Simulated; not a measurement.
Results of a calculation; reference values are marked as such.
Species: Md6+. Configuration: [Rn] 5f9. Code: a radial shooting solver on a logarithmic mesh with Libxc functionals. Model: scalar-relativistic Kohn-Sham, exchange-only LDA, spin-polarised, spherical densities, point nucleus; open shells are filled with parallel spins first (spin-orbit coupling, left out, can overturn this in heavy ions).

Normalised radial functions P(r) = r R(r), r in bohr:

| r | 5d down | 6p up | 6d down |
|---|---|---|---|
| 0.0004958 | 0.0000 | 0.0012 | 0.0000 |
| 0.000776 | 0.0000 | 0.0025 | 0.0000 |
| 0.001215 | 0.0001 | 0.0050 | 0.0000 |
| 0.001886 | 0.0002 | 0.0099 | 0.0001 |
| 0.002952 | 0.0008 | 0.0196 | 0.0003 |
| 0.00462 | 0.0025 | 0.0379 | 0.0009 |
| 0.007231 | 0.0078 | 0.0704 | 0.0029 |
| 0.01132 | 0.0238 | 0.1211 | 0.0088 |
| 0.01757 | 0.0668 | 0.1799 | 0.0247 |
| 0.02751 | 0.1713 | 0.2038 | 0.0634 |
| 0.04305 | 0.3653 | 0.1009 | 0.1351 |
| 0.06738 | 0.5611 | -0.1534 | 0.2064 |
| 0.1055 | 0.4032 | -0.2667 | 0.1447 |
| 0.1651 | -0.3584 | 0.1266 | -0.1388 |
| 0.2563 | -0.7782 | 0.3606 | -0.2739 |
| 0.4012 | 0.3022 | -0.3270 | 0.1584 |
| 0.6279 | 1.3751 | -0.3754 | 0.4115 |
| 0.9828 | 0.8686 | 0.7340 | -0.2475 |
| 1.538 | 0.1753 | 0.9249 | -0.8505 |
| 2.388 | 0.0097 | 0.3029 | -0.6059 |
| 3.738 | 0.0001 | 0.0224 | -0.1300 |
| 5.851 | 0.0000 | 0.0002 | -0.0054 |

5d down: eigenvalue -227.17 eV, 2 radial nodes at r = 0.138, 0.367 bohr, <r> = 0.721 bohr, 90 % of the charge inside 1.04 bohr. 6p up: eigenvalue -100.19 eV, 4 radial nodes at r = 0.0524, 0.149, 0.337, 0.739 bohr, <r> = 1.40 bohr, 90 % of the charge inside 1.99 bohr. 6d down (empty): eigenvalue -60.389 eV, 3 radial nodes at r = 0.136, 0.354, 0.864 bohr, <r> = 1.85 bohr, 90 % of the charge inside 2.65 bohr.

Cost: the run behind this needed 0.37 s of wall time on one thread (processor not recorded).
